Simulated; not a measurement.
Reactions of `C#CBBC`.

Gas-phase electronic energies from the program, PBE0-D4/def2-TZVP geometries. CCSD(T)/CBS is the MP2 limit (def2-TZVPP, def2-QZVPP) plus CCSD(T) − MP2 in def2-TZVPP, frozen cores. This one scheme is used for every species. Functionals use def2-TZVPP. def2 core potentials past Kr. For Sn outer-core shells are correlated without core-valence functions, which leaves a few kJ/mol of doubt a bond. Scalar relativity is left out up to krypton. One conformer a species, not always the lowest.

```tsv
reaction	HF/CBS(def2) (eV)	ωB97M-V (eV)
`C#CBBC` + CH₃NH₂ → `CBNC` + `BC#C`	-1.64	-1.66
`C#CBBC` + `OB([SiH3])Cl` → `CBB([SiH3])Cl` + `C#CBO`	0.08	0.05
`C#CBBC` + BH₃ → `BBC` + `BC#C`	-0.03	-0.05
`C#CBBC` + `[NH2][SnH2][OH]` → `C#C[O][SnH2][NH2]` + `BBC`	1.08	1.10
`C#CBBC` + `BNC` → `BN(C)BC` + `BC#C`	-1.11	-1.06
`C#CBBC` + `NCS` → `CBSCN` + `BC#C`	-1.17	-1.27
`C#CBBC` + H–F → `CBF` + `BC#C`	-1.90	-1.70
`C#CBBC` + `FC(F)F` → `C#CC(F)(F)F` + `BBC`	1.12	1.04
`C#CBBC` + H–F → `C#CBF` + `BC`	-1.75	-1.53
`C#CBBC` + `C[N](C)[ZnH]` → `C#C[BH][ZnH]` + `CBN(C)C`	-1.29	-1.41
```

**Question.** Give the CCSD(T)/CBS values in the same order. (Estimate.)

**Answer.** Computed: -1.64, 0.02, -0.03, 1.21, -1.08, -1.28, -1.61, 1.08, -1.45, -1.36 eV.

Largest T1 diagnostic: 0.016, for `C#C[BH][ZnH]`.

Wall times of runs on species here: PBE0-D4/def2-TZVP vibrational analysis (19 runs), 1.2 s to 7.4 min each. They ran on 2 to 4 threads of various AMD EPYC, Arm Neoverse and Intel Xeon processors (where recorded), plus one NVIDIA H100 GPU for one of the runs. Some shared hosts and GPUs; development build.
